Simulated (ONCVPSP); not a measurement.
## Pseudopotential generation for Dy: ONCV, PBE, scalar-relativistic.

- Element: Dy
- Generator: ONCVPSP 4.0.1
- Type: optimised norm-conserving Vanderbilt (ONCV)
- Functional: PBE
- Relativity: scalar-relativistic
- Frozen core: [Kr] 4d10
- Valence charge: 20
- Reference configuration: 4f10 5s2 5p6 6s2
- Partial waves: 5s+6s: rc 2.50 bohr, ncon 4, nbas 8, qcut 5.2 1/bohr, 2 projectors; 5p: rc 2.10 bohr, ncon 3, nbas 8, qcut 7.7 1/bohr, 1 projector; d scattering state at 0.45 Ha: rc 2.60 bohr, ncon 3, nbas 7, qcut 4.2 1/bohr, 2 projectors, debl 4 Ha; 4f: rc 1.10 bohr, ncon 4, nbas 9, qcut 18.4 1/bohr, 2 projectors, debl 0.6 Ha
- Local potential: polynomial inside 1.10 bohr (lpopt 5, dvloc0 2 Ha)
- Core correction: polynomial model core, fcfact 0.5

Question: Is a potential produced?

Answer: No. ONCVPSP 4.0.1 stopped with "sratom123: lschfb convergence ERROR n,l,iter= 4 3 4": the all-electron bound-state solver failed for one shell.

Cost: the ONCVPSP run behind this lasted 0.05 s of wall time on one thread (processor not recorded).
